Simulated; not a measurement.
Input (wB97X-V/def2-TZVPD):

Input:
```yaml
crystal:
  periodic: [false, false, false]
  atoms:
    - {symbol: C, position_ang: [-1.22816544, -0.29876083, 1.31132917]}
    - {symbol: C, position_ang: [-0.70120989, -0.33617771, -0.12678135]}
    - {symbol: C, position_ang: [-1.04199170, 0.97527270, -0.84060954]}
    - {symbol: C, position_ang: [-1.33833065, -1.51023594, -0.87726181]}
    - {symbol: C, position_ang: [0.83448421, -0.54844468, -0.11734888]}
    - {symbol: C, position_ang: [1.60370103, 0.48894394, 0.57460521]}
    - {symbol: C, position_ang: [2.52145517, 1.38723757, 0.34344096]}
    - {symbol: H, position_ang: [-0.99297937, -1.22556584, 1.83985950]}
    - {symbol: H, position_ang: [-0.78453994, 0.52740546, 1.86924280]}
    - {symbol: H, position_ang: [-2.31288118, -0.17260610, 1.31972479]}
    - {symbol: H, position_ang: [-2.12326194, 1.12410182, -0.87259641]}
    - {symbol: H, position_ang: [-0.59577313, 1.82948164, -0.33004483]}
    - {symbol: H, position_ang: [-0.67323926, 0.96858380, -1.86922338]}
    - {symbol: H, position_ang: [-2.42456597, -1.40388079, -0.90836914]}
    - {symbol: H, position_ang: [-1.10828119, -2.46058297, -0.38993316]}
    - {symbol: H, position_ang: [-0.97741711, -1.56306067, -1.90703791]}
    - {symbol: H, position_ang: [1.04689746, -1.52074126, 0.34020614]}
    - {symbol: H, position_ang: [1.18952846, -0.61213967, -1.15900952]}
    - {symbol: H, position_ang: [2.90870032, 2.04179652, 1.11768995]}
    - {symbol: H, position_ang: [2.94815669, 1.52019792, -0.65475142]}
basis:
  gaussian:
    orbitals: def2-TZVPD
hamiltonian:
  xc: {name: wB97X-V}
magnetization: {spin_polarized: true, initial_magnetization: 1}
output: {forces: true}
```

Output:

```
Functional definition: wB97X-V
integrals: 0.60 GiB planned
1881 factors; their error is unknown
integrals: 0.64 GiB planned
767 factors; integrals over basis functions are off by at most 3.4e-6 eV
0.65 GiB of the device are held for the grids
3.30 GiB of device memory are held for the factors and their scratch space
mean field: 5.16 GiB planned
mean field evaluation 1: about -7462.2114 eV, gradient 3.9e1 eV
mean field evaluation 2: about -7466.3333 eV, gradient 2.7e1 eV
mean field evaluation 4: about -7469.6135 eV, gradient 1.8e0 eV
mean field evaluation 8: about -7469.6468 eV, gradient 2.3e-1 eV
mean field evaluation 16: about -7469.5868 eV, gradient 5.0e-3 eV
mean field -7469.58674702 eV, -274.5022498853 hartree, gradient 3.2e-5 eV, S^2 0.759203; 0 other end points of the search recorded, 0 dependent functions left out
the calculation of the forces begins
reference -7469.58674446 eV, -274.5022497913 hartree; 28, 27 occupied and 348, 349 virtual orbitals, 1881 factors
Total energy: -7469.58674446 eV, -274.5022497913 hartree
Atom 0 at    -1.228165    -0.298761     1.311329 Å, force     0.037193    -0.005290    -0.101028 eV/Å
Atom 1 at    -0.701210    -0.336178    -0.126781 Å, force     0.085878     0.015347     0.017875 eV/Å
Atom 2 at    -1.041992     0.975273    -0.840610 Å, force     0.021694    -0.096186     0.046439 eV/Å
Atom 3 at    -1.338331    -1.510236    -0.877262 Å, force     0.049448     0.078263     0.050183 eV/Å
Atom 4 at     0.834484    -0.548445    -0.117349 Å, force    -0.257119    -0.158375    -0.134103 eV/Å
Atom 5 at     1.603701     0.488944     0.574605 Å, force     0.010064     0.120392     0.166487 eV/Å
Atom 6 at     2.521455     1.387238     0.343441 Å, force     0.071156     0.054994    -0.053499 eV/Å
Atom 7 at    -0.992979    -1.225566     1.839859 Å, force     0.027983    -0.094706     0.040684 eV/Å
Atom 8 at    -0.784540     0.527405     1.869243 Å, force     0.044839     0.088959     0.049009 eV/Å
Atom 9 at    -2.312881    -0.172606     1.319725 Å, force    -0.103649     0.013509    -0.010948 eV/Å
Atom 10 at    -2.123262     1.124102    -0.872596 Å, force    -0.106083     0.006009     0.003461 eV/Å
Atom 11 at    -0.595773     1.829482    -0.330045 Å, force     0.047092     0.086645     0.063380 eV/Å
Atom 12 at    -0.673239     0.968584    -1.869223 Å, force     0.039317    -0.012349    -0.100793 eV/Å
Atom 13 at    -2.424566    -1.403881    -0.908369 Å, force    -0.101447     0.020452     0.003212 eV/Å
Atom 14 at    -1.108281    -2.460583    -0.389933 Å, force     0.026462    -0.083797     0.054951 eV/Å
Atom 15 at    -0.977417    -1.563061    -1.907038 Å, force     0.040533     0.005290    -0.095944 eV/Å
Atom 16 at     1.046897    -1.520741     0.340206 Å, force     0.023109    -0.068885     0.047154 eV/Å
Atom 17 at     1.189528    -0.612140    -1.159010 Å, force     0.028184     0.013520    -0.065905 eV/Å
Atom 18 at     2.908700     2.041797     1.117690 Å, force     0.015196     0.035642     0.083778 eV/Å
Atom 19 at     2.948157     1.520198    -0.654751 Å, force     0.000150    -0.019434    -0.064393 eV/Å
Dipole moment:    -0.069944    -0.076636    -0.137793 e Å
```
